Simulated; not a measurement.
Someone proposes this structure and relaxes it. [HOSi]+ (intended: bonds O1–Si2, Si2–H3), positions of O1 and Si2 exchanged.

```xyz
3

O     -0.0108     0.0008    -0.0002
Si     1.4696    -0.0454     0.0272
H     -1.4588     0.0446    -0.0270
```
Charge +1, spin multiplicity 1.

The numbers are results of frozen-core CCSD(T)/6-31G, restricted, not measurements.

After 7 energy evaluations the energy has fallen by 63.4 kcal/mol and it rearranges. Against the start: Newly counted as bonds: O1–H3 (1.45 → 0.97 Å). The end point (C∞v): minimum.

Final geometry:
```xyz
3

O     -0.2167     0.0067    -0.0040
Si     1.4053    -0.0433     0.0260
H     -1.1886     0.0366    -0.0220
```

The intended structure (bonds O1–Si2, Si2–H3) lies 71.6 kcal/mol higher at this level. The T1 diagnostic is 0.027, a warning sign for a single-reference method. Bonds are judged by distance (1.2 times the sum of covalent radii, 1.32 for bridging hydrogen, 1.5 where pieces are held stiffly; atoms across a flat four-ring of two O, N, S or halogen bridges, and doubly bridged s-block atoms, are not joined).
